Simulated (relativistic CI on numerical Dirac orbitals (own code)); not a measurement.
## Tm²²⁺: computed level list

Computed by Dirac-Coulomb-Breit CI, KLI orbitals optimised for each configuration, a model potential for QED, unscaled Slater integrals (own radial code, finite nucleus).

Configurations in the expansion (outside the closed core [Ar] 3d10): 4s²4p⁶4d¹⁰4f, 4s²4p⁶4d¹⁰5s, 4s²4p⁶4d⁹4f², 4s²4p⁶4d¹⁰5p, 4s²4p⁶4d¹⁰5d, 4s²4p⁵4d¹⁰4f², 4s²4p⁶4d⁹4f5s, 4s²4p⁶4d¹⁰5f, 4s4p⁶4d¹⁰4f², 4s²4p⁶4d¹⁰6s, 4s²4p⁶4d⁹4f5p, 4s²4p⁶4d¹⁰6p, 4s²4p⁶4d¹⁰5g, 4s²4p⁶4d¹⁰6d, 4s²4p⁶4d¹⁰6f, 4s²4p⁶4d¹⁰7s, 4s²4p⁶4d¹⁰7p, 4s²4p⁵4d¹⁰4f5s, 4s²4p⁶4d⁹4f5f, 4s²4p⁶4d¹⁰8s, 4s4p⁶4d¹⁰5s², 4s²4p⁶4d⁹4f6p. Double excitations out of closed p, d and f shells are left out; levels of such configurations are missing from the list, as are those of other unlisted configurations, and high levels can miss mixing partners.

The lowest level is 4s²4p⁶4d¹⁰4f ²F°5/2, with 100 % of that term; Hund's rules for 4s²4p⁶4d¹⁰4f give ²F° with J = 5/2, in agreement.

```
No.  Configuration  Term     J  E (cm⁻¹)    %  Landé g  Lifetime (s)              jj configuration (%)
  1   4s²4p⁶4d¹⁰4f   ²F°   5/2         0  100    0.854                                     4f5/2 (100)
  2   4s²4p⁶4d¹⁰4f   ²F°   7/2     17026  100    1.141      1.76e-02                       4f7/2 (100)
  3   4s²4p⁶4d¹⁰5s    ²S   1/2    604519   99    2.000      1.46e-01                           5s (99)
  4   4s²4p⁶4d¹⁰5p   ²P°   1/2    903507  100    0.664      9.23e-11                       5p1/2 (100)
  5   4s²4p⁶4d¹⁰5p   ²P°   3/2   1042918   99    1.333      2.87e-11                        5p3/2 (99)
  6   4s²4p⁶4d⁹4f²    ⁴F   3/2   1326722   95    0.424      5.96e-09              4d5/2^5 4f5/2^2 (75)
  7   4s²4p⁶4d⁹4f²    ⁴F   5/2   1330780   76    0.983      1.91e-08              4d5/2^5 4f5/2^2 (70)
  8   4s²4p⁶4d⁹4f²    ⁴F   7/2   1340292   68    1.178      6.24e-09          4d5/2^5 4f5/2 4f7/2 (62)
  9   4s²4p⁶4d⁹4f²    ⁴F   9/2   1353570   68    1.270      3.34e-09          4d5/2^5 4f5/2 4f7/2 (71)
 10   4s²4p⁶4d⁹4f²    ²F   7/2   1358404   27    1.085      8.21e-10              4d5/2^5 4f5/2^2 (58)
 11   4s²4p⁶4d⁹4f²    ⁴D   5/2   1367559   50    1.181      2.23e-09              4d5/2^5 4f5/2^2 (63)
 12   4s²4p⁶4d⁹4f²    ⁴K  13/2   1367974   52    0.964                            4d5/2^5 4f5/2^2 (89)
 13   4s²4p⁶4d⁹4f²    ²F   5/2   1368854   40    0.837      2.34e-10          4d5/2^5 4f5/2 4f7/2 (54)
 14   4s²4p⁶4d⁹4f²    ⁴H   9/2   1370359   33    1.070      2.06e-07              4d5/2^5 4f5/2^2 (68)
 15   4s²4p⁶4d⁹4f²    ⁴K  15/2   1371891   80    1.088      5.27e-01          4d5/2^5 4f5/2 4f7/2 (98)
 16   4s²4p⁶4d⁹4f²    ⁴D   7/2   1372572   50    1.191      7.85e-09          4d5/2^5 4f5/2 4f7/2 (80)
 17   4s²4p⁶4d⁹4f²    ⁴D   3/2   1375044   67    1.100      4.70e-09              4d5/2^5 4f5/2^2 (46)
 18   4s²4p⁶4d⁹4f²    ⁴H  11/2   1376054   48    1.172      3.44e-04          4d5/2^5 4f5/2 4f7/2 (79)
 19   4s²4p⁶4d⁹4f²    ⁴K  17/2   1376621   97    1.171      3.66e-01              4d5/2^5 4f7/2^2 (72)
 20   4s²4p⁶4d⁹4f²    ⁴D   1/2   1383954   80    0.399      3.24e-05          4d5/2^5 4f5/2 4f7/2 (53)
 21   4s²4p⁶4d⁹4f²    ⁴I  11/2   1384572   24    1.007      6.49e-04              4d5/2^5 4f5/2^2 (79)
 22   4s²4p⁶4d⁹4f²    ²F   7/2   1384685   34    1.061      1.60e-09          4d5/2^5 4f5/2 4f7/2 (56)
 23   4s²4p⁶4d⁹4f²    ⁴H  13/2   1384895   76    1.193      6.11e-02          4d5/2^5 4f5/2 4f7/2 (72)
 24   4s²4p⁶4d⁹4f²    ⁴G   5/2   1387755   29    0.992      7.12e-10          4d5/2^5 4f5/2 4f7/2 (76)
 25   4s²4p⁶4d⁹4f²    ²F   7/2   1392568   31    1.072      1.42e-09              4d5/2^5 4f7/2^2 (72)
 26   4s²4p⁶4d⁹4f²    ⁴G   9/2   1394900   48    1.122      2.96e-08          4d5/2^5 4f5/2 4f7/2 (79)
 27   4s²4p⁶4d⁹4f²    ²H   9/2   1397070   35    1.017      5.70e-08          4d5/2^5 4f5/2 4f7/2 (70)
 28   4s²4p⁶4d⁹4f²    ⁴G  11/2   1399470   24    1.050      5.22e-04          4d5/2^5 4f5/2 4f7/2 (76)
 29   4s²4p⁶4d⁹4f²    ²D   3/2   1401914   76    0.972      3.26e-10          4d5/2^5 4f5/2 4f7/2 (56)
 30   4s²4p⁶4d⁹4f²    ⁴I  13/2   1403009   44    1.054      4.90e-03          4d5/2^5 4f5/2 4f7/2 (97)
 31   4s²4p⁶4d⁹4f²    ²I  13/2   1407640   72    1.096      3.36e-03              4d5/2^5 4f7/2^2 (72)
 32   4s²4p⁶4d⁹4f²    ⁴P   1/2   1408099   79    2.217      1.15e-05          4d5/2^5 4f5/2 4f7/2 (55)
 33   4s²4p⁶4d⁹4f²    ⁴G  11/2   1410019   70    1.222      8.00e-05              4d5/2^5 4f7/2^2 (50)
 34   4s²4p⁶4d⁹4f²    ⁴G   5/2   1410520   33    0.927      1.02e-10          4d5/2^5 4f5/2 4f7/2 (50)
 35   4s²4p⁶4d⁹4f²    ⁴I  15/2   1411500   79    1.170      8.15e-03              4d5/2^5 4f7/2^2 (82)
 36   4s²4p⁶4d⁹4f²    ²H   9/2   1412061   33    0.998      1.73e-10              4d5/2^5 4f5/2^2 (52)
 37   4s²4p⁶4d⁹4f²    ²L  17/2   1413038   97    1.060      1.16e-02          4d5/2^5 4f5/2 4f7/2 (72)
 38   4s²4p⁶4d⁹4f²    ⁴G   7/2   1415664   35    1.008      6.69e-11              4d5/2^5 4f5/2^2 (33)
 39   4s²4p⁶4d⁹4f²    ²H  11/2   1417309   64    1.079      3.70e-04              4d5/2^5 4f7/2^2 (76)
 40   4s²4p⁶4d⁹4f²    ⁴F   3/2   1418063   46    0.721      1.50e-10          4d5/2^5 4f5/2 4f7/2 (53)
 41   4s²4p⁶4d⁹4f²    ²G   9/2   1418933   62    1.056      7.97e-11          4d5/2^5 4f5/2 4f7/2 (45)
 42   4s²4p⁶4d⁹4f²    ²D   5/2   1424342   38    1.014      2.78e-10              4d5/2^5 4f7/2^2 (59)
 43   4s²4p⁶4d⁹4f²    ²F   7/2   1424629   43    1.043      1.61e-10          4d5/2^5 4f5/2 4f7/2 (51)
 44   4s²4p⁶4d⁹4f²    ²H   9/2   1424961   28    1.054      1.07e-09          4d5/2^5 4f5/2 4f7/2 (64)
 45   4s²4p⁶4d⁹4f²    ⁴P   3/2   1426853   52    1.462      3.81e-10              4d5/2^5 4f7/2^2 (54)
 46   4s²4p⁶4d⁹4f²    ⁴F   7/2   1431264   31    1.059      5.59e-10          4d5/2^5 4f5/2 4f7/2 (70)
 47   4s²4p⁶4d⁹4f²    ⁴H  11/2   1431475   30    1.017      3.25e-04          4d5/2^5 4f5/2 4f7/2 (66)
 48   4s²4p⁶4d⁹4f²    ⁴D   5/2   1434945   37    1.113      1.13e-09          4d5/2^5 4f5/2 4f7/2 (41)
 49   4s²4p⁶4d⁹4f²    ⁴H   7/2   1439097   42    0.902      8.57e-11  4d3/2^3 4d5/2^6 4f5/2 4f7/2 (35)
 50   4s²4p⁶4d⁹4f²    ⁴H  13/2   1442848   58    1.154      1.76e-03              4d5/2^5 4f7/2^2 (53)
 51   4s²4p⁶4d⁹4f²    ⁴P   5/2   1448766   45    1.285      9.38e-11          4d5/2^5 4f5/2 4f7/2 (32)
 52   4s²4p⁶4d⁹4f²    ⁴F   9/2   1449480   53    1.208      1.38e-09              4d5/2^5 4f7/2^2 (39)
 53   4s²4p⁶4d⁹4f²    ²D   3/2   1450244   30    0.912      2.03e-09          4d5/2^5 4f5/2 4f7/2 (46)
 54   4s²4p⁶4d⁹4f²    ²I  11/2   1450312   46    0.892      1.51e-04      4d3/2^3 4d5/2^6 4f5/2^2 (60)
 55   4s²4p⁶4d⁹4f²    ⁴D   7/2   1455260   31    1.204      2.35e-10          4d5/2^5 4f5/2 4f7/2 (44)
 56   4s²4p⁶4d⁹4f²    ²F   5/2   1457964   41    0.852      1.03e-09      4d3/2^3 4d5/2^6 4f5/2^2 (46)
 57   4s²4p⁶4d⁹4f²    ²L  15/2   1458414   57    0.992      1.17e-03          4d5/2^5 4f5/2 4f7/2 (64)
 58   4s²4p⁶4d⁹4f²    ²G   9/2   1459703   53    1.068      1.52e-10          4d5/2^5 4f5/2 4f7/2 (54)
 59   4s²4p⁶4d⁹4f²    ⁴D   3/2   1465839   48    1.046      4.45e-11          4d5/2^5 4f5/2 4f7/2 (41)
 60   4s²4p⁶4d⁹4f²    ⁴K  13/2   1466138   37    0.997      1.18e-04  4d3/2^3 4d5/2^6 4f5/2 4f7/2 (87)
 61   4s²4p⁶4d⁹4f²    ²H   9/2   1467813   37    1.001      2.33e-09  4d3/2^3 4d5/2^6 4f5/2 4f7/2 (82)
 62   4s²4p⁶4d⁹4f²    ²S   1/2   1468504   48    1.377      7.13e-07          4d5/2^5 4f5/2 4f7/2 (34)
 63   4s²4p⁶4d⁹4f²    ²H  11/2   1469509   57    1.042      2.09e-04          4d5/2^5 4f5/2 4f7/2 (63)
 64   4s²4p⁶4d⁹4f²    ²D   5/2   1470425   33    1.099      2.19e-10  4d3/2^3 4d5/2^6 4f5/2 4f7/2 (45)
 65   4s²4p⁶4d⁹4f²    ²F   7/2   1473013   39    1.086      1.19e-10  4d3/2^3 4d5/2^6 4f5/2 4f7/2 (63)
 66   4s²4p⁶4d⁹4f²    ²D   5/2   1475672   39    1.180      5.09e-10          4d5/2^5 4f5/2 4f7/2 (30)
 67   4s²4p⁶4d⁹4f²    ⁴F   9/2   1475770   50    1.154      4.11e-10              4d5/2^5 4f7/2^2 (68)
 68   4s²4p⁶4d⁹4f²    ⁴F   7/2   1475882   32    1.038      6.62e-10              4d5/2^5 4f7/2^2 (43)
 69   4s²4p⁶4d⁹4f²    ²H   9/2   1479941   34    0.938      4.20e-06      4d3/2^3 4d5/2^6 4f5/2^2 (63)
 70   4s²4p⁶4d⁹4f²    ²I  11/2   1481484   49    1.001      1.11e-04  4d3/2^3 4d5/2^6 4f5/2 4f7/2 (77)
```

Energies count from the lowest computed level; ° marks odd parity; lifetimes are radiative, by E1, M1, E2, M2, E3 decay to levels of this space only; some are left blank where a channel outside the calculation adds to the decay or the decay crosses a small, uncertain gap. Filled j subshells are mostly left out of the jj labels.

The mean weight of the leading LS term, summed over parents, in these 70 levels is 53 %, and that of the leading jj configuration (from the same eigenvectors) 64 %, so jj coupling describes them better and the LS labels are nominal.

At this charge transitions that keep the count of f electrons are usually good to a few per cent. Terms inside the open d or f shell come out 10 to 20 % too wide with unscaled integrals. Levels that differ in their count of f electrons can be misplaced by several ten thousand cm⁻¹, since the correlation energy of f electrons is missing or only estimated; rates across such gaps can be off by orders of magnitude.

LS names give the leading component of a level, which can be under half, so a name can repeat, a term be missing and a line seem to break the LS rules.

Run time: the run behind this took 2.9 s on one thread of Arm Neoverse N1. The host was shared with other jobs.
